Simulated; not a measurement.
Po+, configuration [Xe] 4f13 5d9 6s2 6p5 (not the ground configuration).

Calculated with a radial shooting solver on a logarithmic mesh with Libxc functionals: Dirac Kohn-Sham, BLYP, spin-unpolarised, spherical densities, finite nucleus; open shells are shared between the two j in proportion to 2j + 1; Fermi nuclear charge, rms radius 5.5628 fm.

Energy parts (hartree):
total: -22233.3342
kinetic: 26092.8321
electron-nucleus: -56344.2163
Hartree: 8424.2580
exchange-correlation: -406.2079

Orbitals (lengths in bohr, moments of r in powers of bohr; <r^-3> diverges for s and p1/2):
orbital     occ.  eigenvalue (hartree)       <r^4>      <r^2>  <r^-3>
1s1/2          2             -3420.648   3.139e-07  0.0003357       -
2s1/2          2             -618.0536  0.00004450   0.005020       -
2p1/2          2             -594.4686  0.00002605   0.003517       -
2p3/2          4             -504.1975  0.00004326   0.004695   25480
3s1/2          2             -151.1480    0.001599    0.03249       -
3p1/2          2             -140.4057    0.001378    0.02944       -
3p3/2          4             -120.1246    0.001998    0.03572    6077
3d3/2          4             -102.4559    0.001300    0.02715    1070
3d5/2          6             -98.17374    0.001451    0.02885   863.5
4s1/2          2             -36.16464     0.03407     0.1539       -
4p1/2          2             -31.45813     0.03555     0.1553       -
4p3/2          4             -26.38440     0.05036     0.1852    1530
4d3/2          4             -18.71195     0.05630     0.1899   247.1
4d5/2          6             -17.76034     0.06230     0.1999   194.9
4f5/2    5.57143              -7.79141     0.08174     0.2088   44.63
4f7/2    7.42857              -7.56543     0.08611     0.2144   42.22
5s1/2          2              -7.22372      0.7196     0.7119       -
5p1/2          2              -5.53040      0.9232     0.7974       -
5p3/2          4              -4.47272       1.343     0.9601   316.4
5d3/2        3.6              -2.03082       2.947      1.365   38.30
5d5/2        5.4              -1.88628       3.343      1.451   29.68
6s1/2          2              -1.07551       24.00      4.031       -
6p1/2    1.66667              -0.66587       47.62      5.549       -
6p3/2    3.33333              -0.53373       77.26      7.047   37.92

The highest occupied level is 6p3/2 at -14.524 eV. Summed over all electrons, <r^2> = 67.07 bohr^2, which gives a Langevin (diamagnetic) susceptibility term of -53.1 x 10^-6 cm^3/mol. The density falls to 0.001 e/bohr^3 at r = 4.35 bohr.

Time and hardware: the calculation behind this needed 0.16 s of wall time on one thread (processor not recorded).
